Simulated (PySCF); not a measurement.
Geometries of 5 isomers of C6H8O, from PySCF 2.14.0, PBE0-D3(BJ)/def2-SVP geometry optimisation, gas phase. One conformer each, no zero-point energy, no frequencies.

Task: Which isomer lies lowest at this level?
A.
```xyz
15
angstrom
O      2.511    0.333   -0.272
C      1.194    0.130   -0.636
C      0.080    0.977   -0.064
C     -1.156    1.033   -0.884
C     -1.715   -0.178   -1.020
C     -0.980   -1.239   -0.240
C      0.226   -0.496    0.314
H      2.558    0.421    0.686
H      1.122   -0.124   -1.700
H      0.346    1.790    0.619
H     -1.527    1.951   -1.345
H     -2.600   -0.394   -1.624
H     -1.613   -1.657    0.564
H     -0.685   -2.093   -0.874
H      0.616   -0.776    1.298
```
B.
```xyz
15
angstrom
O      3.081    0.292   -0.565
C      2.204   -0.539   -0.564
C      0.805   -0.254   -0.241
C     -0.188   -1.161   -0.288
C     -1.510   -0.545    0.052
C     -1.114    0.806    0.678
C      0.293    1.109    0.136
H      2.420   -1.609   -0.818
H     -0.057   -2.209   -0.574
H     -2.103   -0.414   -0.874
H     -2.125   -1.174    0.716
H     -1.840    1.605    0.471
H     -1.064    0.691    1.773
H      0.267    1.755   -0.760
H      0.949    1.617    0.859
```
C.
```xyz
15
angstrom
O     -1.586    0.667   -1.116
C     -1.354    1.068    0.200
C     -0.084    0.445    0.795
C      1.155    0.690   -0.014
C      1.709   -0.490   -0.358
C      0.893   -1.579    0.189
C     -0.148   -1.055    0.870
H     -1.398   -0.279   -1.165
H     -2.207    0.823    0.867
H     -1.261    2.166    0.194
H      0.044    0.862    1.814
H      1.512    1.684   -0.288
H      2.614   -0.630   -0.951
H      1.116   -2.641    0.070
H     -0.926   -1.605    1.401
```
D.
```xyz
15
angstrom
C      2.783    0.983    0.568
C      1.929    0.338    0.002
C      0.863   -0.410   -0.648
C     -0.505    0.223   -0.430
C     -1.118    0.113    0.972
C     -2.201   -0.706    0.261
O     -1.544   -0.571   -0.999
H      3.552    1.548    1.061
H      1.050   -0.478   -1.733
H      0.839   -1.446   -0.268
H     -0.503    1.248   -0.846
H     -1.448    1.059    1.420
H     -0.503   -0.434    1.700
H     -3.209   -0.254    0.254
H     -2.296   -1.761    0.571
```
E.
```xyz
15
angstrom
C     -2.626   -0.046   -0.890
C     -1.205    0.355   -0.644
C     -0.267   -0.469   -0.166
C      0.177   -1.769    0.323
C      1.058   -0.782    0.263
O      2.292   -0.389    0.455
C      2.550    0.976    0.156
H     -2.793   -1.101   -0.619
H     -3.337    0.560   -0.301
H     -2.917    0.072   -1.949
H     -0.913    1.386   -0.870
H     -0.069   -2.801    0.556
H      3.629    1.125    0.278
H      2.258    1.211   -0.879
H      2.006    1.636    0.848
```

Result: B. That is 1-cyclopentene-1-carbaldehyde (`O=CC1=CCCC1`), 16.5 kcal/mol below the next.

```csv
SMILES,atoms numbered as above,E (Eh),relative (kcal/mol),relative (kJ/mol),dipole (D)
O=CC1=CCCC1,[O:1]=[CH:2][C:3]1=[CH:4][CH2:5][CH2:6][CH2:7]1,-308.08266,0.0,0.0,3.42
OCC1C=CC=C1,[OH:1][CH2:2][CH:3]1[CH:4]=[CH:5][CH:6]=[CH:7]1,-308.05642,16.5,68.9,1.50
O[C@@H]1[C@H]2C=CC[C@@H]12,[OH:1][C@@H:2]1[C@H:3]2[CH:4]=[CH:5][CH2:6][C@@H:7]12,-308.04711,22.3,93.4,1.50
C#CC[C@@H]1CCO1,[CH:1]#[C:2][CH2:3][C@@H:4]1[CH2:5][CH2:6][O:7]1,-307.98763,59.6,249.5,1.51
C/C=C1C=C\1OC,[CH3:1]/[CH:2]=[C:3]1[CH:4]=[C:5]\1[O:6][CH3:7],-307.97090,70.1,293.4,1.89
```

As drawn, the lowest has a C=O bond, which the highest lacks; the highest has a three-membered ring, which the lowest lacks.

Timing: 5 timed runs behind this (PBE0-D3(BJ)/def2-SVP geometry optimisation; inputs of 15 atoms) needed 24 to 72 s of wall time each (median 36 s), on one thread of AMD EPYC 9R14 (where recorded). Some hosts were shared with other jobs, which can slow a run.
